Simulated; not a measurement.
Results of a calculation; reference values are marked as such.
Trend from Mn2+ to Bh2+: ionisation energy by Delta-SCF between NIST ground configurations, and size. Level of theory: Dirac Kohn-Sham, PBEsol, spin-unpolarised, spherical densities, finite nucleus; open shells fill j = l - 1/2 first; Fermi nuclear charge, rms radius of each element as measured or else 0.836 A^(1/3) + 0.57 fm (a radial shooting solver on a logarithmic mesh with Libxc functionals).

species      configuration  IE (eV)  NIST (eV)       kind  outermost  <r> outermost (bohr)  r at 0.001 e/bohr^3 (bohr)
Mn2+              [Ar] 3d5   32.387      33.67       exp.      3d5/2                  1.15                        3.09
Tc2+              [Kr] 4d5   28.469     29.550  semi-emp.      4d5/2                  1.63                        3.54
Re2+         [Xe] 4f14 5d5   26.451         27     theory      5d5/2                  1.81                        3.69
Bh2+     [Rn] 5f14 6d4 7s1   26.560       26.7  semi-emp.      7s1/2                  2.59                        4.01

Reference values: NIST Atomic Spectra Database (exp. = measured, semi-emp. = semi-empirical, theory = theoretical value adopted there). Spin polarisation and multiplet splitting are left out, so open shells lie too high by an amount that depends on their filling.

Beside tabulated values, note that spin-unpolarised runs miss the spin-polarisation part of the exchange energy of open shells.

Cost: 8 timed runs behind this needed 0.1 to 0.29 s of wall time each (median 0.18 s), on one thread (processor not recorded).
